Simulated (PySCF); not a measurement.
Compound: C2H12SSi3.
SMILES with atom numbers: `[SiH3:1][S:2][CH2:3][CH:4]([SiH3:5])[SiH3:6]` (hydrogens: H7, H8, H9 on Si1; H10, H11 on C3; H12 on C4; H13, H14, H15 on Si5; H16, H17, H18 on Si6)

Method used: PySCF, TDDFT PBE0/def2-SVPD, vertical, gas phase, core orbitals frozen in the response. Geometry: GFN2-xTB, one conformer, isolated molecule. Torsions of this conformer, `[SiH3:1][S:2][CH2:3][CH:4]([SiH3:5])[SiH3:6]`: Si1–S2–C3–C4 65°, S2–C3–C4–Si5 180°.

| state | E (eV) | ν̃ (cm⁻¹) | f | main configurations (H = HOMO, L = LUMO) |
| --- | --- | --- | --- | --- |
| S1 | 5.47 | 44110 | 0.011 | H→L (80%), H→L+2 (13%) |
| S2 | 5.73 | 46240 | 0.0091 | H→L+1 (93%) |
| S3 | 6.13 | 49450 | 0.012 | H→L+2 (83%), H→L (12%) |
| S4 | 6.61 | 53280 | 0.011 | H→L+4 (55%), H→L+3 (18%), H→L+6 (9%) |
| S5 | 6.77 | 54630 | 0.0034 | H→L+3 (49%), H→L+4 (21%), H-1→L (9%) |
| S6 | 6.88 | 55500 | 0.023 | H-1→L (72%), H→L+3 (12%) |
| S7 | 6.93 | 55900 | 0.0008 | H→L+5 (50%), H→L+6 (18%) |
| S8 | 7.02 | 56640 | 0.0071 | H→L+8 (55%), H→L+10 (12%), H→L+9 (9%) |

Triplets (Tamm–Dancoff): T1 5.07 eV, H→L (57%), H→L+1 (20%), H→L+2 (12%); T2 5.36 eV, H→L+1 (72%), H→L (18%); T3 5.99 eV, H→L+2 (72%), H→L (19%).

The lowest singlet lies at 5.47 eV (227 nm, ultraviolet) and is weak; its leading configuration is HOMO→LUMO (80%). The strongest level in the table is S6 at 6.88 eV (180 nm, f = 0.023). Löwdin shares by element: HOMO sulfur 68%, silicon 9% or more, carbon 8% or more (atoms not listed hold the other 15%); LUMO silicon 34%, sulfur 20% (atoms not listed hold the other 46%). The listed states span 1.55 eV, and the widest gap between neighbours is 0.47 eV (S3 to S4). Orbital energies (eV): HOMO-3 -9.08, HOMO-2 -8.94, HOMO-1 -8.13, HOMO -6.94, LUMO -0.11, LUMO+1 0.05, LUMO+2 0.21. Weighted by f, the mean energy of these states is 6.41 eV. Only the lowest 8 singlets were computed, as vertical energies without vibronic structure.

Hardware: an Arm Neoverse N1 with one thread, no GPU, on a shared host. Cost: 87 s of wall time, 0.89 GiB resident at most.
